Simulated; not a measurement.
The pair A = BFH2 (SMILES BF) (first 4 atoms), B = NH3 (SMILES N); geometry from B3LYP-D3(BJ)/def2-TZVP.
(charge 0, multiplicity 1):
```xyz
8

B     -0.126    -0.373     1.437
F      0.937     0.379     0.922
H     -1.221     0.094     1.209
H     -0.026    -1.566     1.253
N      0.058    -0.197     3.094
H      0.008     0.787     3.348
H      0.965    -0.552     3.385
H     -0.666    -0.701     3.598
```

Frozen-core correlation. MP2 and its Hartree–Fock in aug-cc-pVQZ are density fitted.

Run with Gaussian orbitals. Each number belongs to the level named beside it.

The counterpoise-corrected interaction energy is E(AB) − E(A in the pair's basis) − E(B in the pair's basis). Total energies (hartree):

| level | AB | A in the pair's basis | B in the pair's basis |
|---|---|---|---|
| HF/aug-cc-pVTZ | -181.6176988 | -125.3456642 | -56.2199956 |
| MP2/aug-cc-pVTZ | -182.2366188 | -125.7159682 | -56.4612937 |
| HF/aug-cc-pVQZ | -181.6299490 | -125.3542274 | -56.2235652 |
| MP2/aug-cc-pVQZ | -182.2891738 | -125.7504183 | -56.4779181 |
| MP2/aug-cc-pVDZ | -182.0685457 | -125.6068353 | -56.4075305 |
| CCSD(T)/aug-cc-pVDZ | -182.1123805 | -125.6318328 | -56.4280509 |

**Question.** Work out the counterpoise-corrected interaction energy at the basis-set limit: extrapolate the MP2 correlation part as X⁻³, take Hartree–Fock from the larger set, and add the CCSD(T) − MP2 difference of aug-cc-pVDZ.

**Answer.** 
1. Differences (1 hartree = 627.509 kcal/mol): HF/aug-cc-pVTZ -32.655; MP2/aug-cc-pVTZ -37.247; HF/aug-cc-pVQZ -32.729; MP2/aug-cc-pVQZ -38.176; MP2/aug-cc-pVDZ -33.998; CCSD(T)/aug-cc-pVDZ -32.942.
2. Correlation parts, MP2 less HF: -4.592 in aug-cc-pVTZ (X = 3), -5.447 in aug-cc-pVQZ (X = 4).
3. Limit (4³·(-5.447) − 3³·(-4.592))/(4³ − 3³) = -6.072; with HF/aug-cc-pVQZ it gives -38.800.
4. CCSD(T) less MP2 in aug-cc-pVDZ: 1.056.
Result: -37.74 kcal/mol, against -37.25 at MP2/aug-cc-pVTZ. It is an estimate of this method's limit, not of the exact value.
